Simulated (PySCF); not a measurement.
# How the electrostatic solvation energy scales with the dielectric constant

System: H₂C=SiH⁺ (formula CH₃Si, two H on C and one on Si), charge +1, singlet, geometry from GFN2-xTB (a state made from the parent by changing its charge). Level: PySCF with M062X/6-31+G*. Sums are taken with unrounded values, so a last digit can differ.

IEF-PCM at a fixed geometry gives E(solvent) - E(gas) = -63.84 kcal/mol in water (ε = 78.3553). Other solvents: dichloromethane (ε = 8.93), tetrahydrofuran (ε = 7.4257), chloroform (ε = 4.7113).

### Question
Estimate the other solvents by scaling with f(ε) = 1 - 1/ε (Born, for a charge).

### Answer
f = 0.9872 for water; each estimate is -63.84 × f(ε)/0.9872.
| solvent | f(ε) | estimate (kcal/mol) | IEF-PCM run (kcal/mol) |
|---|---|---|---|
| dichloromethane | 0.8880 | -57.42 | -57.27 |
| tetrahydrofuran | 0.8653 | -55.96 | -55.78 |
| chloroform | 0.7877 | -50.94 | -50.68 |
A sphere with this energy has the Born radius q²f/(2|ΔE|) = 2.57 Å. Cavity and dispersion terms are in neither column.
